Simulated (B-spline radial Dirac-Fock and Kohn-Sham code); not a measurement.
Level of theory: relaxed Dirac-Fock hole states (ΔSCF) with Breit and QED corrections and a finite nucleus; a radial finite-basis atomic code. Free atoms and ions in their tabulated ground configurations, energies from the vacuum level.

Q: Order these levels by binding energy, lowest first.
A. Yb²⁺ 3d3/2
B. Fm⁷⁺ 4d5/2
C. Gd 3p1/2
D. Lr 4s
E. Pt⁴⁺ 3d3/2
F. No 4s

A: B (1129.7 eV), A (1590.7 eV), C (1703.8 eV), F (2107.0 eV), D (2192.6 eV), E (2266.6 eV).

Values without a named source are computed, but for edge energies of neutral atoms, which are taken from tables.
